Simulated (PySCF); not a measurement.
## Two-photon absorption: SMILES C#Cc1ccccc1C, C9H8

Geometry:
```tsv
atom	x (Å)	y (Å)	z (Å)
C1	-2.109	2.417	0.548
C2	-1.192	1.661	0.299
C3	-0.118	0.765	0.006
C4	1.172	1.273	-0.215
C5	2.230	0.418	-0.501
C6	2.005	-0.956	-0.569
C7	0.726	-1.464	-0.350
C8	-0.354	-0.628	-0.061
C9	-1.726	-1.180	0.173
H10	-2.917	3.090	0.768
H11	1.330	2.352	-0.158
H12	3.230	0.824	-0.671
H13	2.830	-1.637	-0.793
H14	0.557	-2.543	-0.405
H15	-2.448	-0.766	-0.549
H16	-1.736	-2.275	0.085
H17	-2.097	-0.907	1.173
```

The calculation used TDDFT CAM-B3LYP/aug-cc-pVDZ excited states, vertical, gas phase (PySCF 2.14.0). Geometry: PBE0-D3(BJ)/def2-SVP.

Singlets 7 and 8 lie within 0.01 eV of each other, so their separate moments and overlaps can depend on how they mix.

How strongly do the lowest singlets absorb one photon, and two photons of half the energy?

δ for parallel linear polarisation; σ at the peak of a Lorentzian of half width 0.1 eV, single beam; Ω is circular over linear.
| state | E (eV) | f | photon λ (nm) | δ (au) | σ (GM) | Ω | main |
| --- | --- | --- | --- | --- | --- | --- | --- |
| S1 | 5.02 | 0.054 | 494 | 30.4 | 0.28 | 1.44 | HOMO−1→LUMO 0.40, HOMO→LUMO 0.27 |
| S2 | 5.22 | 0.217 | 475 | 5.94 | 0.06 | 1.46 | HOMO→LUMO 0.61, HOMO−1→LUMO 0.18 |
| S3 | 5.60 | 0.000 | 443 | <0.1 | 0.00 | – | HOMO−2→LUMO 0.88 |
| S4 | 6.03 | 0.014 | 411 | 14 | 0.19 | 1.50 | HOMO→LUMO+1 0.53, HOMO→LUMO+9 0.09 |
| S5 | 6.08 | 0.007 | 408 | 3.28 | 0.04 | 1.50 | HOMO→LUMO+1 0.31, HOMO→LUMO+10 0.20 |
| S6 | 6.31 | 0.396 | 393 | 14.7 | 0.21 | 0.99 | HOMO→LUMO+4 0.57, HOMO−1→LUMO 0.35 |

Among these, the strongest one-photon state is S6, the strongest two-photon state S1, with a dipole change of 0.6 D (relaxed, norm of the difference vector).

Cost: the PySCF run behind this (17 atoms in its input) took 96 s (wall time) on one thread of Arm Neoverse V1. The host was shared with other jobs, which can slow a run.
